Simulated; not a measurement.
A made-up structure of CH$_{3}$F$_{2}$Si (charge +1), closed shell:

```xyz
7
angstrom
F 1.2156 -0.7699 1.0553
C 0.1713 -0.7515 0.3517
F -0.6013 -1.7105 0.1256
Si -0.1799 0.6592 -0.3219
H -1.5266 0.2772 -1.0321
H -0.2203 1.5103 1.0155
H 1.1411 0.7852 -1.1942
```

It is relaxed with PBE-D4/def2-SVP and then PBE0-D4/def2-TZVP. Atoms count as bonded within 1.22 times the sum of their covalent radii (H–H: 0.88 Å). The end point is not checked to be a true minimum.

Q: Does its bonding change? (A judgement: the text doesn't fix the answer.)

A: Computed: No: no bond forms or breaks.

Where it ends: The first stage lowers the energy by 2.27 eV in 8 steps. It ends as CH₃F₂Si ([F][C]([F])[SiH3]), total charge +1:
```csv
atom,x (Å),y (Å),z (Å)
F1,0.9925,-1.0499,1.4171
C2,0.2187,-0.9197,0.4444
F3,-0.2032,-2.0141,0.0130
Si4,-0.2270,0.8240,-0.3724
H5,-1.5605,0.5645,-0.9395
H6,-0.1142,1.7369,0.7770
H7,0.8937,0.8584,-1.3396
```

Labels in which every atom is bracketed show which atoms are joined, not bond orders.

For scale, one of the runs: PBE0-D4/def2-TZVP relaxation, 148 basis functions, launched by `dft run in.yaml --threads 2 --pin off --events-out ev --progress --plain --max-ram 4352MiB`. Hardware: 2 CPU threads of an Arm Neoverse V2, shared host. Wall time about 64 s.
